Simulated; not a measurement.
All-electron atom: Rn in [Rn].

Method: non-relativistic Kohn-Sham, exchange-only LDA, spin-polarised, spherical densities, point nucleus; relativity is left out, which matters for an element this heavy; computed with a radial shooting solver on a logarithmic mesh with Libxc functionals.

Energy parts (eV):
part                   energy
total              -594631.96
kinetic             594631.96
electron-nucleus  -1413899.52
Hartree             234780.06
exchange            -10144.45

Orbitals (lengths in bohr, moments of r in powers of bohr):
[
 {"orbital": "1s", "occ.": "2", "eigenvalue (eV)": "-87202.88", "<1/r>": "85.40", "<r>": "0.01760", "<r^4>": "4.312e-07"},
 {"orbital": "2s", "occ.": "2", "eigenvalue (eV)": "-14870.76", "<1/r>": "20.19", "<r>": "0.07386", "<r^4>": "0.00006830"},
 {"orbital": "2p", "occ.": "6", "eigenvalue (eV)": "-14352.47", "<1/r>": "20.23", "<r>": "0.06233", "<r^4>": "0.00004249"},
 {"orbital": "3s", "occ.": "2", "eigenvalue (eV)": "-3627.110", "<1/r>": "7.890", "<r>": "0.1850", "<r^4>": "0.002253"},
 {"orbital": "3p", "occ.": "6", "eigenvalue (eV)": "-3376.846", "<1/r>": "7.853", "<r>": "0.1758", "<r^4>": "0.001969"},
 {"orbital": "3d", "occ.": "10", "eigenvalue (eV)": "-2908.017", "<1/r>": "7.797", "<r>": "0.1528", "<r^4>": "0.001279"},
 {"orbital": "4s", "occ.": "2", "eigenvalue (eV)": "-847.9827", "<1/r>": "3.514", "<r>": "0.4007", "<r^4>": "0.04653"},
 {"orbital": "4p", "occ.": "6", "eigenvalue (eV)": "-735.8234", "<1/r>": "3.434", "<r>": "0.4018", "<r^4>": "0.04879"},
 {"orbital": "4d", "occ.": "10", "eigenvalue (eV)": "-527.4172", "<1/r>": "3.271", "<r>": "0.4020", "<r^4>": "0.05352"},
 {"orbital": "4f", "occ.": "14", "eigenvalue (eV)": "-241.8033", "<1/r>": "2.995", "<r>": "0.3995", "<r^4>": "0.06524"},
 {"orbital": "5s", "occ.": "2", "eigenvalue (eV)": "-158.6991", "<1/r>": "1.563", "<r>": "0.8597", "<r^4>": "0.9685"},
 {"orbital": "5p", "occ.": "6", "eigenvalue (eV)": "-118.4183", "<1/r>": "1.465", "<r>": "0.9093", "<r^4>": "1.254"},
 {"orbital": "5d", "occ.": "10", "eigenvalue (eV)": "-50.5178", "<1/r>": "1.232", "<r>": "1.064", "<r^4>": "2.635"},
 {"orbital": "6s", "occ.": "2", "eigenvalue (eV)": "-15.8034", "<1/r>": "0.6073", "<r>": "2.108", "<r^4>": "38.09"},
 {"orbital": "6p", "occ.": "6", "eigenvalue (eV)": "-6.8059", "<1/r>": "0.4996", "<r>": "2.556", "<r^4>": "93.37"}
]

The highest occupied level is 6p at -6.806 eV. The electron density at the nucleus is 4.573e+05 e/bohr^3. Summed over all electrons, <r^2> = 81.74 bohr^2, which gives a Langevin (diamagnetic) susceptibility term of -64.7 x 10^-6 cm^3/mol. Virial ratio -V/T = 2.00000.

Run time: the calculation behind this took 0.27 s (wall time) on one thread (processor not recorded).
